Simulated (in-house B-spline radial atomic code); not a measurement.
Fr⁸⁺. Computed with a B-spline radial atomic code. Model: all-electron spherical atom, spin shells full or empty, radial basis limit, no spin-orbit coupling, Breit or QED, empty-state partial waves extrapolated as (l+1/2)^-4, RPA, G0W0 and static COHSEX of the highest shell as one setting changes (uncorrelated shells keep exact exchange).

Without the two-electron picture change, core correlation of heavy ions comes too large.

Given: element Fr; charge 8; filled core Xe; hamiltonian one-electron scalar X2C; mean-field start PBE; highest l of empty states 9; nuclear rms radius 5.6951 fm; highest mean-field shell 6s up.

Shell: 4f 7 7, 5d 5 5, 6s 1 0 (electrons up and down).

| natural log step of frequency grid | RPA correlation energy (hartree) | G0W0 level (eV) | G0W0 minus most complete (meV) | RPA minus most complete (millihartree) | linearised minus solved G0W0 (meV) |
| --- | --- | --- | --- | --- | --- |
| 0.25 | -7.288 | -123.56 | 0 | 0 | 7.6 |
| 0.4 | -7.288 | -123.56 | 0 | 0 | 7.6 |
| 0.6 | ? | ? | ? | ? | ? |
| 0.9 | -7.288 | -123.56 | 0 | 0 | 7.6 |
| 1.3 | ? | ? | ? | ? | ? |
| 1.8 | -7.2824 | -123.56 | 2.3 | 5.7 | 7.3 |
| 2.5 | -7.3025 | -123.54 | 18.7 | -14.4 | 7 |
| 3.5 | -7.2736 | -123.57 | -12 | 14.5 | 18.9 |

Problem. What follows for natural log step of frequency grid = 0.6?

Solution. RPA correlation energy -7.288 hartree; G0W0 level -123.56 eV; G0W0 minus most complete 0 meV; RPA minus most complete 0 millihartree; linearised minus solved G0W0 7.6 meV.

Problem. What follows for natural log step of frequency grid = 1.3?

Solution. RPA correlation energy -7.2875 hartree; G0W0 level -123.56 eV; G0W0 minus most complete 1.4 meV; RPA minus most complete 0.6 millihartree; linearised minus solved G0W0 8.3 meV.

Timing: 8 timed runs behind this took 2.5 to 12 s of wall time each (median 4.1 s), on one thread of Arm Neoverse V2. The hosts were shared, so the times are rough.
